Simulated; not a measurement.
CH7AlOSi. Charge 0, multiplicity 1. The bonds changed during the relaxation, so this is another structure than the one it started from.

```xyz
11

O    -0.5164    1.3622    0.8894
C    -1.5608    0.2653    0.8237
Al   -0.3462    0.2068   -0.6973
Si    1.6970   -1.1372   -0.6018
H    -0.9238    2.2305    0.8269
H    -2.5501    0.7107    0.7369
H    -1.4703   -0.3125    1.7396
H    -0.8117    1.0395   -1.9703
H     1.5617   -2.3930   -1.3991
H     2.0299   -1.5506    0.7933
H     2.8907   -0.4218   -1.1415
```

**Question.** List the harmonic frequencies (cm⁻¹, unscaled) at PBE0-D4/def2-TZVP. (An estimate is asked.)

**Answer.** The calculation gave: 56, 108, 133, 332, 363, 385, 426, 455, 549, 576, 647, 710, 847, 872, 939, 940, 1018, 1157, 1243, 1451, 1898, 2186, 2192, 2196, 3109, 3190, 3865.

**Question.** Is this a minimum?

**Answer.** Yes, all 27 modes are real.

**Question.** Give the ideal-gas thermochemistry at 298.15 K and 1 bar (rigid rotor, harmonic oscillator; point group C1, symmetry number 1).

**Answer.** Zero-point energy 190.5 kJ/mol; H(298) − E = 212.8 kJ/mol; entropy 352.5 J/(mol·K), of which translation 165.0, rotation 111.0, vibration 76.5; G(298) − E = 107.7 kJ/mol. Modes under 100 cm⁻¹ are hindered rotations or soft bends, so the harmonic entropy is rough.

**Question.** And at 400, 500, 600, 800 and 1000 K?

**Answer.** 
```json
{"T (K)": "400", "H − E (kJ/mol)": "225.9", "S (J/mol/K)": "390.3", "G − E (kJ/mol)": "69.8"}
{"T (K)": "500", "H − E (kJ/mol)": "240.8", "S (J/mol/K)": "423.5", "G − E (kJ/mol)": "29.1"}
{"T (K)": "600", "H − E (kJ/mol)": "257.2", "S (J/mol/K)": "453.3", "G − E (kJ/mol)": "-14.8"}
{"T (K)": "800", "H − E (kJ/mol)": "293.5", "S (J/mol/K)": "505.3", "G − E (kJ/mol)": "-110.8"}
{"T (K)": "1000", "H − E (kJ/mol)": "333.2", "S (J/mol/K)": "549.6", "G − E (kJ/mol)": "-216.4"}
```

Wall-clock times of runs on this molecule (11 atoms): PBE0-D4/def2-TZVP relaxation, 43 s; PBE0-D4/def2-TZVP vibrational analysis, 3.7 min. They ran on 2 threads of Arm Neoverse V1. The hosts were shared with other jobs. The program was a development build.
